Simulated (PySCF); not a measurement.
**Finite-field polarisability of As⁺ (arsenic, charge +1)**

[Ar] 3d10 4s2 4p2, high-spin 3P determinant. All numbers are calculated (PySCF 2.14, scalar relativity by spin-free X2C-1e, in x2c-TZVPPall with one added diffuse shell each of s, p, d type (7s6p5d1f, 57 functions)). Frozen: [Ar] 3d10. Energy changes in a uniform field (μhartree):

```csv
axis,F (au),HF,MP2,CCSD,CCSD(T)
x,0.0035,-98.123,-96.142,-95.552,-95.469
x,0.007,-392.520,-384.596,-382.239,-381.906
y,0.0034,-102.371,-100.505,-99.880,-99.814
y,0.0068,-409.647,-402.185,-399.683,-399.419
```

By symmetry the remaining axis equals y.

(1) Derive α along x at CCSD(T) from the two fields.

(2) And the mean polarisability at each level?

Results:

(1) With ΔE = −αF²/2 − γF⁴/24, α = −(16 ΔE(F) − ΔE(2F))/(6F²) = 15.59 bohr³.

(2) The components xx, yy, zz at CCSD(T) are 15.59, 17.27, 17.27, the third axis being equal by symmetry to one of the two computed. Means: HF 17.15, MP2 16.82, CCSD 16.72, CCSD(T) 16.71 bohr³.
